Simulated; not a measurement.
The gradient vanishes at this geometry of [ZrH3]+ (point group C3v).

```xyz
4

Zr     0.0000     0.0000    -0.4462
H      1.6098     0.0000     0.3465
H     -0.8049     1.3942     0.3465
H     -0.8049    -1.3942     0.3465
```
Charge +1, spin multiplicity 1.

**Question.** A frequency calculation with CCSD(T)/def2-TZVP with def2 ECPs, restricted, no frozen orbitals as run follows. What does it show?

**Answer.** Minimum. Vibrational wavenumbers (cm⁻¹): 409, 478, 478, 1836, 1836, 1862. Frozen orbitals beyond the core potentials: 0.
